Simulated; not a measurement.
Results of a calculation; reference values are marked as such.
The tungsten ion W30+, configuration [Kr] 4d8 (the NIST ground configuration).

Code: a radial shooting solver on a logarithmic mesh with Libxc functionals. Model: scalar-relativistic Kohn-Sham, PBE, spin-polarised, spherical densities, point nucleus; open shells are filled with parallel spins first (spin-orbit coupling, left out, can overturn this in heavy ions).

Energy parts (eV):
| part | energy |
|---|---|
| total | -426990.12 |
| kinetic | 471893.82 |
| electron-nucleus | -1005106.69 |
| Hartree | 113806.79 |
| exchange-correlation | -7584.05 |

Orbitals (lengths in bohr, moments of r in powers of bohr; <r^-3> diverges for s and p1/2):
[
 {"orbital": "1s up", "occ.": "1", "eigenvalue (eV)": "-70595.03", "<r>": "0.01834", "<r^-3>": "-"},
 {"orbital": "1s down", "occ.": "1", "eigenvalue (eV)": "-70595.00", "<r>": "0.01834", "<r^-3>": "-"},
 {"orbital": "2s up", "occ.": "1", "eigenvalue (eV)": "-13100.08", "<r>": "0.07758", "<r^-3>": "-"},
 {"orbital": "2s down", "occ.": "1", "eigenvalue (eV)": "-13098.12", "<r>": "0.07758", "<r^-3>": "-"},
 {"orbital": "2p up", "occ.": "3", "eigenvalue (eV)": "-11592.88", "<r>": "0.06947", "<r^-3>": "19740"},
 {"orbital": "2p down", "occ.": "3", "eigenvalue (eV)": "-11591.29", "<r>": "0.06946", "<r^-3>": "19740"},
 {"orbital": "3s up", "occ.": "1", "eigenvalue (eV)": "-3863.001", "<r>": "0.2002", "<r^-3>": "-"},
 {"orbital": "3s down", "occ.": "1", "eigenvalue (eV)": "-3862.075", "<r>": "0.2001", "<r^-3>": "-"},
 {"orbital": "3p up", "occ.": "3", "eigenvalue (eV)": "-3416.338", "<r>": "0.2001", "<r^-3>": "4456"},
 {"orbital": "3p down", "occ.": "3", "eigenvalue (eV)": "-3415.303", "<r>": "0.2001", "<r^-3>": "4456"},
 {"orbital": "3d up", "occ.": "5", "eigenvalue (eV)": "-2907.219", "<r>": "0.1811", "<r^-3>": "571.2"},
 {"orbital": "3d down", "occ.": "5", "eigenvalue (eV)": "-2905.615", "<r>": "0.1811", "<r^-3>": "571.1"},
 {"orbital": "4s up", "occ.": "1", "eigenvalue (eV)": "-1568.902", "<r>": "0.4199", "<r^-3>": "-"},
 {"orbital": "4s down", "occ.": "1", "eigenvalue (eV)": "-1564.380", "<r>": "0.4201", "<r^-3>": "-"},
 {"orbital": "4p up", "occ.": "3", "eigenvalue (eV)": "-1409.621", "<r>": "0.4359", "<r^-3>": "1277"},
 {"orbital": "4p down", "occ.": "3", "eigenvalue (eV)": "-1405.177", "<r>": "0.4362", "<r^-3>": "1275"},
 {"orbital": "4d up", "occ.": "5", "eigenvalue (eV)": "-1214.459", "<r>": "0.4413", "<r^-3>": "155.2"},
 {"orbital": "4d down", "occ.": "3", "eigenvalue (eV)": "-1210.035", "<r>": "0.4416", "<r^-3>": "155.1"},
 {"orbital": "4f up", "occ.": "0", "eigenvalue (eV)": "-1009.732", "<r>": "0.4212", "<r^-3>": "35.50"},
 {"orbital": "4f down", "occ.": "0", "eigenvalue (eV)": "-1005.914", "<r>": "0.4211", "<r^-3>": "35.59"},
 {"orbital": "5s up", "occ.": "0", "eigenvalue (eV)": "-833.0297", "<r>": "0.7566", "<r^-3>": "-"},
 {"orbital": "5s down", "occ.": "0", "eigenvalue (eV)": "-831.1073", "<r>": "0.7577", "<r^-3>": "-"},
 {"orbital": "5p up", "occ.": "0", "eigenvalue (eV)": "-765.9222", "<r>": "0.7916", "<r^-3>": "486.8"},
 {"orbital": "5p down", "occ.": "0", "eigenvalue (eV)": "-764.1448", "<r>": "0.7927", "<r^-3>": "485.1"},
 {"orbital": "5d up", "occ.": "0", "eigenvalue (eV)": "-681.1116", "<r>": "0.8257", "<r^-3>": "59.98"},
 {"orbital": "5d down", "occ.": "0", "eigenvalue (eV)": "-679.4528", "<r>": "0.8270", "<r^-3>": "59.84"}
]

The highest occupied level is 4d down at -1210.0 eV. The density falls to 0.001 e/bohr^3 at r = 1.20 bohr. Spin moment in Bohr magnetons: 2. For comparison, the ionisation energy in NIST's Atomic Spectra Database is 1230 eV (semi-empirical). In exact Kohn-Sham theory the highest level is minus the ionisation energy, but local and semilocal functionals leave it too shallow, through self-interaction and a potential that decays too fast; potentials with the right tail come closer. Summed over all electrons, <r^2> = 4.272 bohr^2, which gives a Langevin (diamagnetic) susceptibility term of -3.38 x 10^-6 cm^3/mol.

The run behind this took 0.29 s (wall time) on one thread (processor not recorded).
